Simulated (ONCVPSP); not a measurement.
## radon (Rn): ONCV pseudisation with PBE, scalar-relativistic reference atom.

- Element: Rn
- Generator: ONCVPSP 4.0.1
- Type: optimised norm-conserving Vanderbilt (ONCV)
- Functional: PBE
- Relativity: scalar-relativistic
- Frozen core: [Xe] 4f14 5d10
- Valence charge: 8
- Reference configuration: 6s2 6p6
- Partial waves: 6s: rc 1.80 bohr, ncon 5, nbas 10, qcut 3.6 1/bohr, 3 projectors, debl 0.6 Ha; 6p: rc 1.60 bohr, ncon 5, nbas 10, qcut 4.9 1/bohr, 2 projectors, debl 2.6 Ha; d scattering state at 0.04 Ha: rc 1.60 bohr, ncon 5, nbas 8, qcut 5.3 1/bohr, 1 projector
- Local potential: polynomial inside 1.05 bohr (lpopt 4, dvloc0 0 Ha)
- Core correction: polynomial model core, fcfact 0.4

All-electron outer shells of the reference configuration (PBE, scalar-relativistic, ld1.x):

```
shell  level (eV)  outermost node (bohr)  outermost maximum (bohr)
   5p     -127.78                   0.45                      0.81
   5d      -46.27                   0.48                      0.94
   6s      -21.88                   0.90                      1.64
   6p       -7.71                   1.04                      2.06
```

Question: Does this generation succeed?

Answer: No. ONCVPSP 4.0.1 stopped with "optimize: ERROR ps0norm > uunorm, code will stop": the continuity conditions at rc already need more norm inside rc than the all-electron wave has, so norm conservation cannot be met. It happened in the d channel.

Cost: the ONCVPSP run behind this lasted 3 s of wall time on one thread (processor not recorded).
